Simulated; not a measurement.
The numbers below are computed, except where a source is named.
All-electron atom: the thorium ion Th2+ in [Rn] 5f1 6d0.5 6f0.5 (fractional occupations, a model configuration).

Code: a radial shooting solver on a logarithmic mesh with Libxc functionals. Model: scalar-relativistic Kohn-Sham, PBEsol, spin-polarised, spherical densities, point nucleus; open shells are filled with parallel spins first (spin-orbit coupling, left out, can overturn this in heavy ions).

Energy parts (eV):
| part | energy |
|---|---|
| total | -719474.88 |
| kinetic | 839581.19 |
| electron-nucleus | -1814608.77 |
| Hartree | 267709.25 |
| exchange-correlation | -12156.55 |

Orbitals (lengths in bohr, moments of r in powers of bohr; r(90%) holds 90 % of the orbital's charge):
orbital  occ.  eigenvalue (eV)   <1/r>  r(90%)       <r^4>
1s up       1        -110039.1   118.3  0.0260   2.194e-07
1s down     1        -110039.1   118.3  0.0260   2.194e-07
2s up       1        -20413.91   27.84  0.0924  0.00003039
2s down     1        -20413.90   27.84  0.0924  0.00003039
2p up       3        -17078.29   23.48  0.0897  0.00002716
2p down     3        -17078.28   23.48  0.0897  0.00002716
3s up       1        -5123.977   10.28   0.224    0.001075
3s down     1        -5123.906   10.28   0.224    0.001075
3p up       3        -4193.202   9.043   0.234    0.001265
3p down     3        -4193.128   9.043   0.234    0.001265
3d up       5        -3360.385   8.412   0.220   0.0009746
3d down     5        -3360.324   8.412   0.220   0.0009746
4s up       1        -1295.816   4.474   0.474     0.02205
4s down     1        -1295.761   4.474   0.474     0.02205
4p up       3        -991.6442   3.952   0.515     0.03043
4p down     3        -991.5964   3.952   0.515     0.03042
4d up       5        -676.9656   3.569   0.549     0.03866
4d down     5        -676.9136   3.569   0.549     0.03865
4f up       7        -339.9460   3.220   0.576     0.04691
4f down     7        -339.8693   3.221   0.576     0.04687
5s up       1        -293.9076   1.996   0.985      0.4154
5s down     1        -293.6420   1.997   0.985      0.4145
5p up       3        -201.3044   1.723    1.12      0.6889
5p down     3        -200.9472   1.724    1.12      0.6870
5d up       5        -101.9935   1.415    1.36       1.491
5d down     5        -101.5187   1.416    1.36       1.484
5f up       1         -16.1607  0.8242    2.63       22.01
5f down     0         -15.4843  0.8273    2.62       21.70
6s up       1         -58.5599  0.8483    2.19       10.17
6s down     1         -57.8722  0.8490    2.19       10.13
6p up       3         -36.4247  0.6823    2.70       23.18
6p down     3         -35.7010  0.6832    2.70       23.10
6d up     0.5         -15.6590  0.4572    4.08       119.8
6d down     0         -14.9166  0.4565    4.09       118.8
6f up     0.5          -5.5041  0.1863    9.52        3491

The highest occupied level is 6f up at -5.504 eV. The configuration is held as typed, so some empty levels lie below it. Summed over all electrons, <r^2> = 81.95 bohr^2, which gives a Langevin (diamagnetic) susceptibility term of -64.9 x 10^-6 cm^3/mol. Spin moment in Bohr magnetons: 2.

Timing: the calculation behind this took 0.4 s of wall time on one thread (processor not recorded).
